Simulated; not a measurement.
`O[SiH]([SiH3])O[SiH3]` + `[CH3][Ge]([OH])([OH])[GeH3]` → `[OH][Ge]([OH])([SiH3])[GeH3]` + `C[SiH](O)O[SiH3]`  (redistribution)

Calculated with an electronic-structure code (gas phase, PBE0-D4/def2-TZVP geometries, no zero-point term in ΔE). CCSD(T)/CBS is the MP2 limit (def2-TZVPP, def2-QZVPP) plus CCSD(T) − MP2 in def2-TZVPP, frozen cores. DFT in def2-TZVPP. For Ge outer-core shells are correlated without core-valence functions, which leaves a few kJ/mol of doubt a bond. Scalar relativity is left out up to krypton. One conformer a species, not always the lowest.

```
             level  ΔE (kJ/mol)  difference from CCSD(T)/CBS
            PBE-D4        -32.3                          1.7
           PBE0-D4        -33.8                          0.2
           ωB97X-V        -33.9                          0.1
            B2PLYP        -36.8                         -2.8
     HF/def2-TZVPP        -38.6                         -4.6
   CCSD/def2-TZVPP        -33.7                          0.3
CCSD(T)/def2-TZVPP        -32.8                          1.2
    MP2/def2-QZVPP        -35.4                         -1.4
SCS-MP2/def2-QZVPP        -34.8                         -0.8
     MP2/CBS(def2)        -35.9                         -1.9
       CCSD(T)/CBS        -34.0                            0
```

Largest T1 diagnostic among the species: 0.013.

In def2-TZVPP, CCSD(T) changes the Hartree–Fock value by +5.8 kJ/mol (the triples alone add +0.9 kJ/mol) and MP2 changes it by +3.9 kJ/mol.

CCSD(T)/CBS has its own doubt, a few kJ/mol and more with outer-core shells, so smaller differences from it don't rank the levels.

Wall times of runs on species here (13 atoms): PBE-D4/def2-TZVPP single point (4 runs), 1.9 to 16 s each on 2 threads, plus one NVIDIA H100 GPU for 3 of the runs; PBE0-D4/def2-TZVP vibrational analysis, 2.1 min on one NVIDIA H100 GPU, with 2 threads. The processor was AMD EPYC 7R13 (where recorded). Some hosts and some GPUs were shared with other jobs. The program was a development build.
